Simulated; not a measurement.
Values are calculated unless marked as measured or tabulated.
The iron ion Fe12+, 14 electrons, occupied as [Ne] 3s1 3p3 (not the ground configuration).

Level of theory: scalar-relativistic Kohn-Sham, BLYP, spin-polarised, spherical densities, finite nucleus; open shells are filled with parallel spins first; Fermi nuclear charge, rms radius 3.7377 fm (a radial shooting solver on a logarithmic mesh with Libxc functionals).

Energy parts (eV):
total: -32933.911
kinetic: 33357.962
electron-nucleus: -73653.179
Hartree: 8614.999
exchange-correlation: -1253.693

Orbitals (lengths in bohr, moments of r in powers of bohr; <r^-3> diverges for s and p1/2; r(max) is where P^2 peaks):
| orbital | occ. | eigenvalue (eV) | <r^-3> | r(max) | <r^4> |
|---|---|---|---|---|---|
| 1s up | 1 | -7352.748 | - | 0.03826 | 0.00005427 |
| 1s down | 1 | -7349.718 | - | 0.03826 | 0.00005424 |
| 2s up | 1 | -1160.758 | - | 0.2216 | 0.01187 |
| 2s down | 1 | -1158.006 | - | 0.2218 | 0.01173 |
| 2p up | 3 | -1042.053 | 488.7 | 0.1788 | 0.008946 |
| 2p down | 3 | -1038.580 | 488.2 | 0.1791 | 0.008843 |
| 3s up | 1 | -382.0225 | - | 0.6477 | 0.4578 |
| 3s down | 0 | -367.3810 | - | 0.6465 | 0.4799 |
| 3p up | 3 | -346.0801 | 93.55 | 0.6394 | 0.4802 |
| 3p down | 0 | -331.8427 | 93.30 | 0.6375 | 0.5083 |

The highest occupied level is 3p up at -346.08 eV. The configuration is held as typed, so some empty levels lie below it. The electron density at the nucleus is 1.518e+04 e/bohr^3 (large components only).

Time and hardware: the calculation behind this took 0.09 s of wall time on one thread (processor not recorded).
